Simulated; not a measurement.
Total energies of BEt2(iBu) (C8H19B) from the program at PBE0-D4/def2-TZVP, gas phase (1 Eh = 27.2114 eV = 2625.5 kJ/mol). The reference geometry is relaxed at r2SCAN-D4/def2-SVP.

```json
{"state": "charge 0 singlet", "geometry": "reference", "energy (Eh)": "-340.85755"}
{"state": "charge 1 doublet", "geometry": "reference", "energy (Eh)": "-340.50918"}
{"state": "charge 1 doublet", "geometry": "relaxed at r2SCAN-D4/def2-SVP", "energy (Eh)": "-340.53304"}
{"state": "free B atom (doublet)", "geometry": "–", "energy (Eh)": "-24.61828"}
{"state": "free C atom (triplet)", "geometry": "–", "energy (Eh)": "-37.80537"}
{"state": "free H atom (doublet)", "geometry": "–", "energy (Eh)": "-0.50104"}
```

Work out the vertical ionisation energy to the doublet.

E(charge 1 doublet) − E(charge 0 singlet) = -340.50918 − (-340.85755) = 0.34837 Eh = 9.48 eV. For comparison, −ε of the highest occupied level is 7.75 eV at this level, 1.73 eV less.

How much does the charge 1 doublet relax, and what is the adiabatic ionisation energy?

Relaxation: -340.50918 − (-340.53304) = 0.02386 Eh = 0.65 eV. Adiabatic ionisation energy: 0.32451 Eh = 8.83 eV, without zero-point energy. 

What is the binding energy per atom against free atoms?

Atoms: 1 × (-24.61828) + 8 × (-37.80537) + 19 × (-0.50104) = -336.58100 Eh. Binding: -336.58100 − (-340.85755) = 4.27655 Eh = 116.37 eV, or 4.16 eV for each of 28 atoms (no zero-point energy, no counterpoise term).

Run times: 3 timed runs behind this (PBE0-D4/def2-TZVP single point; inputs of 28 atoms) took 14 s to 1.7 min of wall time each, on 4 threads of AMD EPYC 7B13. Launch command: `dft run in.yaml --threads 4 --pin off --events-out ev --progress --plain --max-ram 6963MiB`. The hosts were shared, so the times are rough. The program was a development build.
